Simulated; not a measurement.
Values are calculated unless marked as measured or tabulated.
Task: Valence configurations of neutral lawrencium (all share [Rn]). Level of theory: Dirac Kohn-Sham, PBEsol, spin-unpolarised, spherical densities, point nucleus; open shells fill j = l - 1/2 first (a radial shooting solver on a logarithmic mesh with Libxc functionals). Order these by energy: 5f14 7s2 7p1; 5f14 6d0.5 7s2 7p0.5; 5f12 6d2 7s2 7p1; 5f13 6d0.5 7s2 7p1.5; 5f14 7s1 7p2; 5f13 6d1 7s2 7p1; 5f14 6d1 7s2; 5f14 6d1 7s1 7p1; 5f14 6d2 7p1; 5f13 7s2 7p2.

Result: From the lowest, in eV above it: 5f14 6d1 7s2 0.000; 5f14 6d0.5 7s2 7p0.5 0.019; 5f14 7s2 7p1 0.202; 5f14 6d1 7s1 7p1 3.493; 5f14 7s1 7p2 4.026; 5f14 6d2 7p1 6.926; 5f13 6d1 7s2 7p1 11.226; 5f13 6d0.5 7s2 7p1.5 12.084; 5f13 7s2 7p2 13.175; 5f12 6d2 7s2 7p1 25.920. NIST lists [Rn] 5f14 7s2 7p1 as the ground configuration; this level of theory puts 5f14 6d1 7s2 lower, by 0.202 eV. The energies are those of spherical spin-averaged densities, not of single terms.

Cost: 10 timed runs behind this took 0.27 to 0.3 s of wall time each (median 0.28 s), on one thread (processor not recorded).
